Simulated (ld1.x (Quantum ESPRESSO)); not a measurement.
Pseudopotential generation for barium: PAW, PW91, scalar-relativistic.

ld1.x (Quantum ESPRESSO) 7.5 input, shortened:

```
&input
   title='Ba', zed=56., rel=1, dft='PW91', iswitch=3,
   config='[Xe] 5d0 6s2 6p0'
 /
 &inputp
   pseudotype=3, lpaw=.true., tm=.true., lloc=-2, rcloc=3.70,
   nlcc=.true., new_core_ps=.true., rcore=3.95,
   which_augfun='PSQ', rmatch_augfun_nc=.true.
 /
6
6S  1  0   2.00   0.00  3.10  4.05  0.0
6S  1  0   0.00   0.10  3.10  4.05  0.0
6P  2  1   0.00   0.00  3.65  4.35  0.0
6P  2  1   0.00   1.45  3.65  4.35  0.0
5D  3  2   0.00   0.00  3.45  3.85  0.0
5D  3  2   0.00   0.15  3.45  3.85  0.0
 &test
   configts(1)='5d0 6s2 6p0'
 /
```

Task: Does the generator finish with these settings?

Result: No. ld1.x (Quantum ESPRESSO) 7.5 stopped with "new_paw_hamiltonian: negative rho": the spherical valence density built from the smooth waves and the augmentation charge turned negative at some radius.

Cost: the calculation behind this lasted 0.26 s of wall time on one thread (processor not recorded).
